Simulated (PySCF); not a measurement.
**Inner-shell spinors of the heavy atoms in bromoethane (SMILES BrCC)**

Atoms are numbered as in `[CH3:1][CH2:2][Br:3]`. Each H is labelled by its parent atom.

[PySCF 2.14 with density-fitted X2C routines: core levels; PBE0/pcJ-2 (dyall-v3z on Br), no solvent, Gaussian nuclear model, PBE0-D3(BJ)/def2-SVP geometry]

Spinor energies are not binding energies: they lack relaxation and carry the functional's self-interaction error, while the splittings of deep shells compare well with spectra.

(1) List the spinor energies −ε of Br3 between 25 eV and 9 keV with their spin–orbit splittings (spin–orbit X2C-1e with SNSO screening).

(2) What binding energies does ΔSCF with one localised hole give?

Results:

(1) 
```json
{"shell": "2s", "−ε (eV)": "1753.7", "splitting (eV)": ""}
{"shell": "2p1/2", "−ε (eV)": "1577.3", "splitting (eV)": "47.41"}
{"shell": "2p3/2", "−ε (eV)": "1529.9", "splitting (eV)": ""}
{"shell": "3s", "−ε (eV)": "246.68", "splitting (eV)": ""}
{"shell": "3p1/2", "−ε (eV)": "184.97", "splitting (eV)": "6.95"}
{"shell": "3p3/2", "−ε (eV)": "178.02", "splitting (eV)": ""}
{"shell": "3d3/2", "−ε (eV)": "71.05", "splitting (eV)": "1.09"}
{"shell": "3d5/2", "−ε (eV)": "69.95", "splitting (eV)": ""}
```

(2) 
```tsv
atom	line	binding energy (eV)	−ε less binding energy (eV)	partner line (eV)
Br3	3d5/2	75.52	-5.56	3d3/2 76.61
```

−ε falls short of the binding energy where the functional's self-interaction lifts the orbital by more than relaxation lowers the ion. The partner line adds the orbital splitting. Absolute values are off by a few eV, shifts between compounds are better.

Timing: a run of the PySCF calculation behind this (8 atoms in its input) took 2.1 min (wall time) on one thread of Arm Neoverse V2, with a peak memory of 1.5 GiB. The host was shared with other jobs.
